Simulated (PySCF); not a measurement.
**Correlation energy of Rn⁶⁸⁺ (radon, charge +68)**

Starting occupation: [Ar]. Computed with PySCF 2.14 in an even-tempered Gaussian basis (17 s from 8.4 bohr⁻², ratio 2.6; 15 p from 11 bohr⁻², ratio 2.6; 5 d from 11 bohr⁻², ratio 2.8; 3 f from 170 bohr⁻², ratio 2.8), with X2C-1e with screened-nucleus spin-orbit coupling, Gaussian nucleus. Frozen: [Ne]; 8 electrons correlated; the 64 highest virtual spinors left out.

MP2 pair energies summed by pair of shells (mhartree):

```
       pair   energy  share (%)
3p3/2-3p3/2  -208.17       44.8
3p1/2-3p3/2  -160.88       34.6
3p1/2-3p1/2   -39.73        8.5
3p3/2-3s1/2   -25.96        5.6
3s1/2-3s1/2   -15.14        3.3
3p1/2-3s1/2   -15.11        3.2
```

Total MP2 correlation energy: -464.98 mhartree.

The virtual space was cut to 54 spinors, which keep -449.38 of the -464.98 mhartree of MP2 correlation.

```json
{"level": "CCSD", "correlation energy (mhartree)": "-485.34"}
{"level": "(T)", "correlation energy (mhartree)": "-1.09"}
{"level": "CCSD(T)", "correlation energy (mhartree)": "-486.43"}
```

Diagnostics: T1 = 0.00011, largest double amplitude 0.029.

Cost of the coupled-cluster step: of the order of 19 core-seconds, for 8 occupied and 54 virtual spinors.

The coupled-cluster values are those of the cut space; adding the MP2 remainder, -15.60 mhartree, estimates the full space.

At this charge the one-electron X2C treatment keeps the bare 1/r₁₂, with no two-electron picture change or Breit term. The effect here is smaller than on the frozen 1s shell.
